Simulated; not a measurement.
Species: Ag36+. Configuration: [Ne] 3p1 (not the ground configuration). All-electron calculation, Dirac Kohn-Sham, PBEsol, spin-unpolarised, spherical densities, finite nucleus; open shells fill j = l - 1/2 first; Fermi nuclear charge, rms radius 4.5454 fm. Program: a radial shooting solver on a logarithmic mesh with Libxc functionals.

Spin-orbit splittings of the eigenvalues, e(l+1/2) - e(l-1/2), with zeta = 2 splitting/(2l+1) and mean radii in bohr:

shell  occ.  splitting (eV)  zeta (eV)  <r> j=l-1/2  <r> j=l+1/2
2p        6           182.2      121.5       0.1118       0.1166
3p        1           46.72      31.14       0.3030       0.3100
3d        0           11.19      4.477       0.2694       0.2716

Cost: the calculation behind this took 0.05 s of wall time on one thread (processor not recorded).
